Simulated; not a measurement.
Input (CCSD(T)/aug-cc-pVDZ):

Input:
```yaml
crystal:
  periodic: [false, false, false]
  atoms:
    - {symbol: N, position_ang: [-0.00000000, -0.00000000, -0.67553031]}
    - {symbol: O, position_ang: [0.00000000, 0.00000000, 0.59108902]}
basis:
  gaussian:
    orbitals: aug-cc-pVDZ
total_charge: -1
magnetization: {spin_polarized: true, initial_magnetization: 2}
correlation: {method: ccsd_t, electrons: outside_noble_gas}
output: {forces: true}
```

Output:

```
Functional definition: HF
integrals: 0.02 GiB planned
451 factors; integrals over basis functions are off by at most 1.2e-3 eV
mean field: 0.08 GiB planned
mean field evaluation 1: about -3514.0527 eV, gradient 2.4e1 eV
mean field evaluation 2: about -3514.0547 eV, gradient 2.4e1 eV
mean field evaluation 4: about -3517.1478 eV, gradient 3.3e0 eV
mean field evaluation 8: about -3517.3290 eV, gradient 1.9e-1 eV
mean field evaluation 16: about -3517.1449 eV, gradient 3.3e0 eV
mean field evaluation 32: about -3513.8208 eV, gradient 2.6e-1 eV
mean field evaluation 64: about -3513.8260 eV, gradient 3.7e-2 eV
mean field -3517.32957513 eV, -129.2594777544 hartree, gradient 2.3e-6 eV, S^2 2.051031; 0 other end points of the search recorded, 0 dependent functions left out
2 core orbitals not correlated
reference -3517.32957513 eV, -129.2594777544 hartree; 7, 5 occupied and 37, 39 virtual orbitals, 451 factors
densities: 0.15 GiB planned
second order -9.20241666 eV of doubles, -0.00000000 eV of singles
coupled cluster: 0.13 GiB planned
cycle   1  -9.07932358 eV  change    1.2e-1 eV  update   1.1e-1
cycle   2  -9.41830949 eV  change   -3.4e-1 eV  update   3.6e-2
cycle   3  -9.54417186 eV  change   -1.3e-1 eV  update   2.7e-2
cycle   4  -9.54107778 eV  change    3.1e-3 eV  update   9.6e-3
cycle   5  -9.53899489 eV  change    2.1e-3 eV  update   4.8e-3
cycle   6  -9.54077783 eV  change   -1.8e-3 eV  update   2.0e-3
cycle   7  -9.54132667 eV  change   -5.5e-4 eV  update   1.3e-3
cycle   8  -9.54136822 eV  change   -4.2e-5 eV  update   4.4e-4
cycle   9  -9.54142690 eV  change   -5.9e-5 eV  update   1.7e-4
cycle  10  -9.54135296 eV  change    7.4e-5 eV  update   5.6e-5
cycle  11  -9.54138120 eV  change   -2.8e-5 eV  update   2.2e-5
cycle  12  -9.54138983 eV  change   -8.6e-6 eV  update   6.9e-6
cycle  13  -9.54139406 eV  change   -4.2e-6 eV  update   2.7e-6
cycle  14  -9.54139472 eV  change   -6.6e-7 eV  update   1.0e-6
perturbative correction -0.35887033 eV, -0.0131882415 hartree
the calculation of the forces begins
Total energy: -3527.22984018 eV, -129.6233057845 hartree
Atom 0 at    -0.000000    -0.000000    -0.675530 Å, force     0.000000    -0.000000    -0.874921 eV/Å
Atom 1 at     0.000000     0.000000     0.591089 Å, force    -0.000000    -0.000000     0.874921 eV/Å
Dipole moment:     0.000000     0.000000     0.204572 e Å
```
